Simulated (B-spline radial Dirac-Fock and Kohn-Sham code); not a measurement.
# Photoelectron lines of Cf⁶⁺ at 1000 eV

System: the Cf⁶⁺ ion in the configuration [Rn] 5f6.

These are calculated numbers from a radial finite-basis atomic code; the model is independent-particle photoionisation in a Dirac-Hartree-Slater potential with a Latter tail, all multipoles, thresholds from Dirac-Fock ΔSCF. The asymmetry parameter β is from the dipole term alone. Kinetic energies are from the vacuum level. Open shells are spread statistically over j, without multiplet splitting.

The last column is dσ/dΩ = σ/(4π) · [1 − (β/2) P₂(cos θ)] at θ = 90° from the beam of unpolarised light.

```tsv
subshell	electrons	binding (eV)	kinetic (eV)	σ (kb)	β	dσ/dΩ (kb/sr)
N6 (4f5/2)	6	636.8	363.2	1010	0.48	90.1
N7 (4f7/2)	8	621.0	379.0	1320	0.52	119
O1 (5s)	2	518.9	481.1	19.1	1.18	1.97
O2 (5p1/2)	2	439.0	561.0	13.5	0.50	1.21
O3 (5p3/2)	4	354.8	645.2	68.0	0.80	6.49
O4 (5d3/2)	4	234.3	765.7	67.7	0.53	6.09
O5 (5d5/2)	6	221.4	778.6	106	0.95	10.5
O6 (5f5/2)	2.57	92.61	907.4	45.5	0.89	4.43
O7 (5f7/2)	3.43	90.63	909.4	58.8	0.93	5.76
P1 (6s)	2	144.2	855.8	5.32	1.34	0.566
P2 (6p1/2)	2	115.6	884.4	3.52	0.86	0.340
P3 (6p3/2)	4	97.89	902.1	14.8	0.99	1.46
```

Branching ratios of the spin-orbit partners (statistical value in brackets): 4f 1.31 (1.33), 5p 5.04 (2.00), 5d 1.57 (1.50), 5f 1.29 (1.33), 6p 4.19 (2.00).
